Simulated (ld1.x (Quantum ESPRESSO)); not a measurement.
**Building the PAW potential for actinium (Ac) (LDA (PZ), scalar-relativistic).**

Input for ld1.x (Quantum ESPRESSO) 7.5:

```
&input
   title='Ac', zed=89., rel=1, dft='PZ', iswitch=3,
   config='[Rn] 5f-2 6d1.5 7s1.5 7p0',
   nld=4, rlderiv=5.00, eminld=-2.0, emaxld=5.0, deld=0.02
 /
 &inputp
   pseudotype=3, lpaw=.true., tm=.true., lloc=-2, rcloc=2.80,
   nlcc=.true., new_core_ps=.true., rcore=2.85,
   which_augfun='PSQ', rmatch_augfun_nc=.true.,
   file_pseudopw='Ac.UPF', file_wfcaegen='ae.wfc', file_wfcncgen='nc.wfc', file_beta='beta', file_chi='chi', file_wfcusgen='us.wfc'
 /
8
7S  1  0   1.50   0.00  2.65  3.40  0.0
7S  1  0   0.00   1.90  2.65  3.40  0.0
7P  2  1   0.00   0.00  3.55  4.55  0.0
7P  2  1   0.00   1.05  3.55  4.55  0.0
6D  3  2   1.50   0.00  3.50  4.60  0.0
6D  3  2   0.00   3.90  3.50  4.60  0.0
5F  4  3  -2.00  -0.15  2.60  3.35  0.0
5F  4  3  -2.00   1.20  2.60  3.35  0.0
 &test
   configts(1)='6d1.5 7s1.5 7p0'
 /
```

Command:

```bash
ld1.x < Ac.in > Ac.out
```

The program printed (shortened: banner, matrices, multipoles, cross overlaps and the repeated all-electron block are left out):

```
[... start of the log left out ...]
     s(6D/6D) =  1.000000  <r> =   3.6145  <r2> =   15.6417  r(max) =   2.6815
     s(7S/7S) =  1.000000  <r> =   4.3491  <r2> =   21.3583  r(max) =   3.7579
     s(7P/7P) =  1.000000  <r> =   6.3338  <r2> =   45.7833  r(max) =   5.3327

     ------------------------ End of All-electron run ------------------------

     --------------------- Generating PAW atomic setup --------------------

      Generating local potential from pseudized AE potential:
      Matching radius rcloc =   2.8000
      Enforcing V''(0)=0 (lloc=-2)

      Local pseudo, rcloc= 2.819 Estimated cut-off energy=     4.07 Ry

      Computing core charge for nlcc:

       r > 2.85 : true rho core
      Core charge pseudized with two Bessel functions
      Integrated core pseudo-charge :  10.33
      Wfc-us  7S rcutus= 3.358  Estimated cut-off energy=    10.74 Ry
      Wfc-us  7S rcutus= 3.358  Estimated cut-off energy=     7.10 Ry
      Wfc-us  7P rcutus= 4.533  Estimated cut-off energy=     3.50 Ry
      Wfc-us  7P rcutus= 4.533  Estimated cut-off energy=     5.89 Ry
      Wfc-us  6D rcutus= 4.648  Estimated cut-off energy=     5.41 Ry
      Wfc-us  6D rcutus= 4.648  Estimated cut-off energy=     5.45 Ry
      Wfc-us  5F rcutus= 3.358  Estimated cut-off energy=    13.05 Ry
      Wfc-us  5F rcutus= 3.358  Estimated cut-off energy=    13.05 Ry

     Required augmentation: PSQ   radius:    4.600000

 %%%%%%%%%%%%%%%%%%%%%%%%%%%%%%%%%%%%%%%%%%%%%%%%%%%%%%%%%%%%%%%%%%%%%%%%%%%%%%
     Error in routine find_q (1):
     problem finding q
 %%%%%%%%%%%%%%%%%%%%%%%%%%%%%%%%%%%%%%%%%%%%%%%%%%%%%%%%%%%%%%%%%%%%%%%%%%%%%%

     stopping ...
```

The run stopped because no Bessel wave vectors were found for the pseudised augmentation function at its matching radius.

The run took about 0.17 s on one core of a shared server CPU.
